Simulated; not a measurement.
All-electron atom: Db5+ in [Rn] 5f14.

Method: Dirac Kohn-Sham, PBEsol, spin-unpolarised, spherical densities, finite nucleus; Fermi nuclear charge, rms radius 5.96 fm (estimated from 0.836 A^(1/3) + 0.57 fm); computed with a radial shooting solver on a logarithmic mesh with Libxc functionals.

Energy parts (Ry):
part                        energy
total                  -79411.0494
kinetic                106193.6482
electron-nucleus      -212944.5631
Hartree                 28552.7269
exchange-correlation    -1212.8614

Orbitals (lengths in bohr, moments of r in powers of bohr):
orbital  occ.  eigenvalue (Ry)      <r^2>       <r^4>      <r>   <1/r>
1s1/2       2        -11839.14  0.0001760   9.354e-08  0.01107   159.1
2s1/2       2        -2335.801   0.002529  0.00001174  0.04548   41.67
2p1/2       2        -2268.356   0.001674   6.348e-06  0.03593   41.90
2p3/2       4        -1712.149   0.002825  0.00001576  0.04810   26.61
3s1/2       2        -616.5281    0.01653   0.0004186   0.1195   14.85
3p1/2       2        -584.3637    0.01458   0.0003435   0.1111   14.81
3p3/2       4        -451.8906    0.02056   0.0006627   0.1328   10.74
3d3/2       4        -401.3820    0.01516   0.0004049   0.1136   10.65
3d5/2       6        -376.9905    0.01671   0.0004823   0.1197   9.960
4s1/2       2        -171.8044    0.07481    0.008007   0.2570   6.356
4p1/2       2        -156.4758    0.07320    0.007844   0.2532   6.262
4p3/2       4        -119.7310    0.09808     0.01392   0.2938   4.871
4d3/2       4        -95.67251    0.09435     0.01357   0.2862   4.702
4d5/2       6        -89.35988     0.1017     0.01569   0.2975   4.458
4f5/2       6        -57.66253    0.08961     0.01374   0.2781   4.233
4f7/2       8        -55.85957    0.09292     0.01471   0.2835   4.141
5s1/2       2        -44.12876     0.2982      0.1239   0.5161   2.913
5p1/2       2        -37.56294     0.3138      0.1394   0.5283   2.805
5p3/2       4        -27.60946     0.4206      0.2510   0.6119   2.264
5d3/2       4        -18.02203     0.4943      0.3635   0.6598   2.049
5d5/2       6        -16.57227     0.5361      0.4286   0.6872   1.948
6s1/2       2        -10.01435      1.363       2.628    1.106   1.236
6p1/2       2         -7.90118      1.616       3.769    1.202   1.122
6p3/2       4         -6.14327      2.279       7.475    1.429  0.9057
5f5/2       6         -5.73880     0.9114       1.507   0.8777   1.495
5f7/2       8         -5.49034     0.9621       1.689   0.9012   1.454

The highest occupied level is 5f7/2 at -74.700 eV. Summed over all electrons, <r^2> = 39.62 bohr^2, which gives a Langevin (diamagnetic) susceptibility term of -31.4 x 10^-6 cm^3/mol. For comparison, the ionisation energy in NIST's Atomic Spectra Database is 86 eV (theoretical). In exact Kohn-Sham theory the highest level is minus the ionisation energy, but local and semilocal functionals leave it too shallow, through self-interaction and a potential that decays too fast; potentials with the right tail come closer. The electron density at the nucleus is 1.875e+07 e/bohr^3. The density falls to 0.001 e/bohr^3 at r = 2.92 bohr.

The calculation behind this took 0.18 s of wall time on one thread (processor not recorded).
